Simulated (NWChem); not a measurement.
```tsv
	SMILES	formula	geometry optimised at
A	O[SiH3]	SiH4O	PBE0/def2-SVP
B	[Br][SbH2]	SbH2Br	PBE0/def2-SVP
C	[Br][BiH2]	BiH2Br	PBE0/def2-SVP
D	[GaH2][Br]	GaH2Br	PBE0/def2-SVP
```

Question: Rank by static isotropic polarisability, lowest first, as NWChem gives it at PBE/def2-SVPD; def2 core potentials past Kr.

Answer: A (35.0 bohr³), D (54.9 bohr³), B (68.5 bohr³), C (73.6 bohr³)
